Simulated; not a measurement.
Reactions of C4H9Al (`C=[C](C)[AlH][CH3]`).

Program: an electronic-structure code. Geometries: PBE0-D4/def2-TZVP. ΔE: electronic, gas phase. CCSD(T)/CBS adds triple-zeta CCSD(T) − MP2 to the extrapolated MP2 energy (def2 sets, frozen cores). This one scheme is used for every species, atoms too. DFT in def2-TZVPP. B3LYP here is the variant with VWN-RPA as its local correlation; programs differ in this. Open shells (•) are unrestricted, without spin–orbit coupling. Spin–orbit coupling would lower the free atoms: a little for Al, C. def2 core potentials past Kr. Bonds to Br, Cd, Ge are less sure, by a few kJ/mol each and by 10 to 20 or more in all where they break to atoms, as the def2 sets lack core-valence functions. Scalar relativity is left out up to krypton. One conformer a species, not always the lowest.

```json
{"reaction": "`C=[C](C)[AlH][CH3]` + `O[SiH](F)[O][GeH3]` → `CO[SiH](F)[O][GeH3]` + `C=[C](C)[AlH2]`", "B3LYP-D4 (kJ/mol)": "93"}
{"reaction": "`C=[C](C)[AlH][CH3]` + `N=C(N)S` → `CSC(=N)N` + `C=[CH][AlH][CH3]`", "B3LYP-D4 (kJ/mol)": "11"}
{"reaction": "`C=[C](C)[AlH][CH3]` → `C=[CH][AlH][CH3]` + `[CH2]` (triplet)", "B3LYP-D4 (kJ/mol)": "436"}
{"reaction": "`C=[C](C)[AlH][CH3]` + `CBO` → `CBOC` + `C=[CH][AlH][CH3]`", "B3LYP-D4 (kJ/mol)": "52"}
{"reaction": "`C=[C](C)[AlH][CH3]` + `[OH][Cd][Cl]` → `C[O][Cd][Cl]` + `C=[C](C)[AlH2]`", "B3LYP-D4 (kJ/mol)": "102"}
{"reaction": "`C=[C](C)[AlH][CH3]` → `C=[CH][Al]([CH3])[CH3]`", "B3LYP-D4 (kJ/mol)": "-36"}
{"reaction": "`C=[C](C)[AlH][CH3]` + HBr → `C=[C](Br)[AlH][CH3]` + CH₄", "B3LYP-D4 (kJ/mol)": "-8"}
{"reaction": "`C=[C](C)[AlH][CH3]` + H₂ → `[CH3][AlH2]` + propene", "B3LYP-D4 (kJ/mol)": "-15"}
{"reaction": "`C=[C](C)[AlH][CH3]` → Al• + 4 C• + 9 H•", "B3LYP-D4 (kJ/mol)": "5306"}
{"reaction": "`C=[C](C)[AlH][CH3]` + `NC[SiH3]` → `[CH3][AlH][NH]C[SiH3]` + propene", "B3LYP-D4 (kJ/mol)": "-100"}
```

Problem. Give the CCSD(T)/CBS values in the same order. (Best estimate.)

Solution. The program gave: 102, 11, 441, 57, 113, -39, -6, -14, 5297, -98 kJ/mol.

Largest T1 diagnostic: 0.018, for Al•.

Wall-clock times of runs on species here (2 to 15 atoms): PBE0-D4/def2-TZVPP single point (21 runs), 0.05 to 4.3 s each on 2 to 4 threads, plus one NVIDIA H100 GPU for one of the runs; PBE0-D4/def2-TZVP vibrational analysis (18 runs), 0.15 s to 2.9 min each on 2 to 4 threads, plus one NVIDIA H100 GPU for one of the runs. They ran on various AMD EPYC, Arm Neoverse and Intel Xeon processors (where recorded). Some hosts and some GPUs were shared with other jobs. The program was a development build.
